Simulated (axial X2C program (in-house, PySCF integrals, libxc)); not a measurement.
# Outer orbitals of SiAt⁺ at 2.447 Å, LDA

All values were computed with an axial X2C code built on PySCF integrals. Spin-free means the one-electron spin-free X2C Hamiltonian; two-component (2c) means X2C with spin–orbit coupling and atomic mean-field two-electron Coulomb and Gaunt terms, so the difference of the two also holds small scalar two-electron terms. Basis: At dyall-cv3z [12s14p10d5f1g], Si dyall-v3z [8s7p2d1f] (cores contracted in-house); Gaussian nuclei, density fitting, unrestricted open shells. Masses: At 209.987 u, Si 27.977 u.

The distance is close to the 2c PBE0 minimum; the highest filled and lowest empty levels are listed.

Spin-free orbitals, state M_S = 0, Λ = 0 (closed shell) (Löwdin shares):

| symmetry | occupied | ε (eV) | atomic character |
| --- | --- | --- | --- |
| σα | yes | -25.95 | 83% At s, 7% Si p, 5% Si s |
| σα | yes | -18.08 | 65% Si s, 26% At p, 5% At s |
| σα | yes | -13.30 | 41% At p, 37% Si p, 18% Si s |
| π-α | yes | -13.12 | 79% At p, 17% Si p, 3% Si d |
| π+α | yes | -13.12 | 79% At p, 17% Si p, 3% Si d |
| π-α | no | -9.95 | 78% Si p, 16% At p, 4% At d |
| π+α | no | -9.95 | 78% Si p, 16% At p, 4% At d |
| σα | no | -7.14 | 44% Si p, 21% At p, 13% Si d |
| σα | no | -4.11 | 39% Si s, 20% At s, 15% At d |

One partner of each degenerate Kramers or spin pair is listed.

Spinors with spin–orbit coupling (state Ω = 0):

| ω | occupied | ε (eV) | atomic character | λ mixture |
| --- | --- | --- | --- | --- |
| 1/2 | yes | -25.93 | 83% At s, 7% Si p, 5% Si s | 100% σ |
| 1/2 | yes | -18.09 | 59% Si s, 32% At p, 5% At s | 97% σ, 3% π |
| 1/2 | yes | -14.82 | 70% At p, 15% Si s, 11% Si p | 65% π, 35% σ |
| 1/2 | yes | -12.65 | 50% At p, 36% Si p, 10% Si s | 68% σ, 32% π |
| 3/2 | yes | -12.43 | 70% At p, 25% Si p, 4% Si d | 100% π |
| 1/2 | no | -10.01 | 85% Si p, 9% At p, 4% At d | 98% π, 2% σ |
| 3/2 | no | -9.63 | 70% Si p, 24% At p, 4% At d | 100% π |
| 1/2 | no | -7.04 | 43% Si p, 23% At p, 12% Si d | 97% σ, 3% π |
| 1/2 | no | -4.11 | 38% Si s, 21% At s, 16% At d | 100% σ |

One partner of each degenerate Kramers or spin pair is listed.

Q: How does the gap between the highest filled and lowest empty level change from the spin-free to the 2c table?

A: From 3.17 to 2.42 eV at LDA, a change of -0.75 eV.

Mulliken charges and populations of the two-component result (they depend on the basis, above all on diffuse functions):

At 0.51 e (s 11.96 p 28.49 d 30.03 f 14.01), Si 0.49 e (s 5.97 p 7.40 d 0.12 f 0.01).

The state is one determinant whose occupation by symmetry is held fixed; it was picked as the lowest of a PBE0 search that is not exhaustive.

Time and hardware: 3 timed runs behind this (inputs of 2 atoms) took 2.6 to 40 s of wall time each, on one thread of AMD EPYC 7B13 (Zen 3). The hosts were shared with other jobs, which can slow a run.
